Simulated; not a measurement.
Results of a calculation; reference values are marked as such.
Correlation energies from several functionals, in hartree. Species: Re [Xe] 4f14 5d5 6s2; Mc [Rn] 5f14 6d10 7s2 7p3; Zn2+ [Ar] 3d10; Mn [Ar] 3d5 4s2. Level of theory: non-relativistic Kohn-Sham, PBE, spin-polarised, spherical densities, point nucleus (a radial shooting solver on a logarithmic mesh with Libxc functionals). Every spin shell is full or empty, so the densities are truly spherical. Functionals are evaluated on that one density, not self-consistently.

functional       Re       Mc     Zn2+       Mn
PW92        -7.6678  -12.518  -2.5728  -2.0527
PZ          -7.6677  -12.535  -2.5683  -2.0420
Wigner      -3.9486  -6.1785  -1.5012  -1.2141
PBE         -4.4751  -7.6186  -1.3592  -1.0422
PBEsol      -5.0207  -8.4608  -1.5542  -1.2050
LYP         -3.9926  -6.3906  -1.3725  -1.0853
P86         -5.0398  -8.5161  -1.5376  -1.1917
PW91        -4.8066  -8.1368  -1.4766  -1.1376
AM05        -7.2157  -11.885  -2.3719  -1.8799
TPSS        -4.4725  -7.6107  -1.3623  -1.0469
revTPSS     -4.5136  -7.6634  -1.3821  -1.0688
SCAN        -4.5381  -7.6690  -1.3645  -1.0584
B95         -5.5422  -9.5406  -1.6308  -1.2340

Time and hardware: 4 timed runs behind this needed 0.11 to 0.25 s of wall time each, on one thread (processor not recorded).
